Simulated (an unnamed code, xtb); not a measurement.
GFN2-xTB against B3LYP (VWN5)-D3(BJ) for C2H4FSi (charge -1), multiplicity 1. Each level is taken at its own relaxed geometries (xtb for GFN2-xTB; the unnamed code for the rest; where no basis is named, def2-TZVPD; DFT functionals carry a dispersion term only where D3 is named).

The structure compared is the lowest at B3LYP (VWN5)-D3(BJ) among those that both levels reach and that pass the checks made (modes over 15 cm⁻¹, clear bonding, no singlet with degenerate open orbitals and, where defined, T1 under 0.022 for singlets or 0.03 for open shells and <S²> within 0.1 of the pure value). Its geometry at B3LYP (VWN5)-D3(BJ):

```xyz
8

C      0.1992    -0.7403    -0.2001
Si     1.9317    -0.7242     0.0892
F      2.2422     0.8533     0.6491
C     -0.8359     0.3424    -0.0205
H     -0.1929    -1.6926    -0.5713
H     -0.3719     1.2625     0.3483
H     -1.6260     0.0730     0.7001
H     -1.3597     0.6020    -0.9555
```
Charge -1, spin multiplicity 1.

At GFN2-xTB another end ([CH2-]C(F)=[SiH2]; Cs) lies 433.2 kcal/mol lower (far too much for a real isomer energy, so an artefact; xTB's electronic state there is unchecked); it is left out because the other level gives no like end that passes the checks.

| quantity | GFN2-xTB | B3LYP (VWN5)-D3(BJ) | GFN2-xTB − B3LYP (VWN5)-D3(BJ) |
|---|---|---|---|
| Cs saddle (mode on H atoms) above the Cs minimum (kcal/mol) | 1.8 | 1.8 | 0.0 |
| C=C[SiH-]F (C1) above C/C=[Si-]\F (Cs) (kcal/mol) | -12.6 | 2.7 | -15.3 |
| F[C@@H]1C[SiH-]1 (C1) above C/C=[Si-]\F (Cs) (kcal/mol) | 27.0 | 48.6 | -21.5 |
| mean C–C bond (Å) | 1.500 | 1.509 | -0.009 |
| mean C–H bond (Å) | 1.103 | 1.099 | +0.005 |
| mean C–Si bond (Å) | 1.773 | 1.757 | +0.016 |
| mean F–Si bond (Å) | 1.802 | 1.703 | +0.100 |
| highest mode (cm⁻¹) | 2975 | 3042 | -66 |
| harmonic zero-point energy (kcal/mol) | 32.53 | 33.81 | -1.28 |

Rows whose sign GFN2-xTB reverses: C=C[SiH-]F (C1) above C/C=[Si-]\F (Cs).

Energy differences are electronic, without zero-point terms. The ab initio and DFT runs are restricted. Only some starts were tried; other isomers or loose complexes may lie lower. Modes are matched by rank, not by symmetry. 

B3LYP (VWN5)-D3(BJ) is itself an approximate functional, so these are differences between two approximations. Differences are taken before rounding.
Bonds are judged by distance (1.2 times the sum of covalent radii, 1.32 for bridging hydrogen, 1.5 where pieces are held stiffly; atoms across a flat four-ring of two O, N, S or halogen bridges, and doubly bridged s-block atoms, are not joined).
